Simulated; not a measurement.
`O=COCS` + `[GaH3]` → `S[CH2][GaH2]` + `O=CO`  (formal exchange of groups at a C–O bond)

Calculated with an electronic-structure code (gas phase, PBE0-D4/def2-TZVP geometries, no zero-point term in ΔE). CCSD(T)/CBS is the MP2 limit (def2-TZVPP, def2-QZVPP) plus CCSD(T) − MP2 in def2-TZVPP, frozen cores. This one scheme is used for every species. DFT in def2-TZVPP. For Ga outer-core shells are correlated without core-valence functions, which leaves a few kJ/mol of doubt a bond. Scalar relativity is left out up to krypton. Each species was taken in one conformer, which may not be the lowest. Close contacts that the SMILES don't draw, and that count in the energies: Ga···S 2.62 Å in `S[CH2][GaH2]`.

`O=COCS`:

Cartesian coordinates in Å:
```
O 2.065 -0.339 -0.588
C 1.141 0.131 -1.183
O -0.109 0.234 -0.726
C -0.312 -0.274 0.597
S -2.052 -0.336 0.982
H 1.188 0.547 -2.200
H 0.068 -1.294 0.664
H 0.234 0.345 1.309
H -2.224 0.986 1.145
```

`[GaH3]`:

Z-matrix (Å, degrees):
```
Ga
H 1 1.568
H 1 1.568 2 120.0
H 1 1.568 2 120.0 3 -179.9
```

`S[CH2][GaH2]`:

```xyz
8

S     0.146   -0.926    1.306
C    -0.946   -0.103    0.073
Ga    0.665    0.860   -0.539
H     0.687   -1.832    0.475
H    -1.655    0.483    0.655
H    -1.470   -0.840   -0.528
H     1.583    0.124   -1.572
H     0.990    2.234    0.130
```

`O=CO`:

Z-matrix (Å, degrees):
```
C
O 1 1.194
O 1 1.335 2 125.1
H 1 1.099 2 125.1 3 -180.0
H 3 0.969 1 107.3 2 0.0
```

| level | ΔE (eV) |
| --- | --- |
| ωB97M-V | -0.83 |
| HF/CBS(def2) | -0.57 |

Task: What does CCSD(T)/CBS give? (Estimate.)

Result: The calculation gave: -0.94 eV. The listed levels differ from it by 0.11, 0.37 eV.

Task: What do rigid-rotor, harmonic-oscillator terms from PBE0-D4/def2-TZVP frequencies (298.15 K, 1 bar) make of the CCSD(T)/CBS value? (Best estimate.)

Result: The calculation gave: ΔZPE = +0.09 eV, ΔH = -0.87 eV, ΔS = 12 J/(mol·K), ΔG = -0.90 eV. Modes under 50 cm⁻¹ make the entropy rough.

Largest T1 diagnostic among the species: 0.016.

In def2-TZVPP, CCSD(T) changes the Hartree–Fock value by −0.29 eV (the triples alone add −0.03 eV) and MP2 changes it by −0.38 eV. From BLYP to BHLYP (50 % exact exchange), in def2-TZVPP and without D4, ΔE moves by +0.05 eV.

CCSD(T)/CBS has its own doubt, a few kJ/mol and more with outer-core shells, so smaller differences from it don't rank the levels.

Wall-clock times of runs on species here (4 to 9 atoms): PBE0-D4/def2-TZVPP single point (4 runs), 0.75 to 4 s each; B97M-V/def2-TZVPP single point (4 runs), 2.4 to 14 s each; PBE0-D4/def2-TZVP relaxation (4 runs), 2.3 to 76 s each; MP2/def2-QZVPP single point (2 runs), 20 to 31 s each; PBE0-D4/def2-TZVP vibrational analysis (4 runs), 14 s to 3 min each; CCSD(T)/def2-QZVPP single point (2 runs), 29 s to 8 min each. They ran on 2 threads of various AMD EPYC and Arm Neoverse processors (where recorded). Some hosts were shared, so the times are rough. The program was a development build.
